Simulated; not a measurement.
Ionisation ladder of phosphorus, from P to P14+. Each ion is in the ground configuration listed by NIST, and IE = E(next ion) - E(this ion), with E = 0 for the bare nucleus. All-electron calculation, Dirac Kohn-Sham, PBE, spin-unpolarised, spherical densities, point nucleus; open shells are shared between the two j in proportion to 2j + 1. Program: a radial shooting solver on a logarithmic mesh with Libxc functionals.

| species | configuration | IE, Delta-SCF (eV) | -e(HOMO) (eV) | HOMO | IE, NIST (eV) | kind | error (eV) |
|---|---|---|---|---|---|---|---|
| P | [Ne] 3s2 3p3 | 9.730 | 5.489 | 3p3/2 | 10.487 | exp. | -0.757 |
| P+ | [Ne] 3s2 3p2 | 19.147 | 14.193 | 3p3/2 | 19.769 | semi-emp. | -0.622 |
| P2+ | [Ne] 3s2 3p1 | 29.739 | 24.248 | 3p3/2 | 30.203 | exp. | -0.463 |
| P3+ | [Ne] 3s2 | 52.006 | 45.611 | 3s1/2 | 51.444 | exp. | +0.562 |
| P4+ | [Ne] 3s1 | 65.060 | 58.462 | 3s1/2 | 65.025 | exp. | +0.035 |
| P5+ | [Ne] | 221.85 | 199.58 | 2p3/2 | 220.43 | semi-emp. | +1.4 |
| P6+ | [He] 2s2 2p5 | 267.71 | 243.97 | 2p3/2 | 263.6 | semi-emp. | +4.1 |
| P7+ | [He] 2s2 2p4 | 316.37 | 291.22 | 2p3/2 | 309.6 | semi-emp. | +6.8 |
| P8+ | [He] 2s2 2p3 | 367.67 | 341.20 | 2p3/2 | 372.3 | semi-emp. | -4.6 |
| P9+ | [He] 2s2 2p2 | 421.43 | 393.74 | 2p3/2 | 424.4 | semi-emp. | -3.0 |
| P10+ | [He] 2s2 2p1 | 477.37 | 448.60 | 2p3/2 | 479.44 | semi-emp. | -2.1 |
| P11+ | [He] 2s2 | 561.62 | 537.02 | 2s1/2 | 560.6 | semi-emp. | +1.0 |
| P12+ | [He] 2s1 | 609.69 | 586.05 | 2s1/2 | 611.74 | theory | -2.0 |
| P13+ | [He] | 2837.1 | 2726.2 | 1s1/2 | 2816.9 | theory | +20.2 |
| P14+ | 1s1 | 3047.1 | 2947.2 | 1s1/2 | 3069.8 | theory | -22.7 |

Reference values: NIST Atomic Spectra Database (exp. = measured, semi-emp. = semi-empirical, theory = theoretical value adopted there). The ionisation energy per charge of the ion left behind rises most, in proportion, at P13+ ([He]), from 46.899 to 202.65 eV. Against the entries that are not theoretical the mean signed error is -0.7 % and the largest -7.2 %. Spin polarisation and multiplet splitting are left out, so open shells lie too high by an amount that depends on their filling.

Beside tabulated values, note that spin-unpolarised runs miss the spin-polarisation part of the exchange energy of open shells.

Time and hardware: 15 timed runs behind this took 0.02 to 0.07 s of wall time each (median 0.04 s), on one thread (processor not recorded).
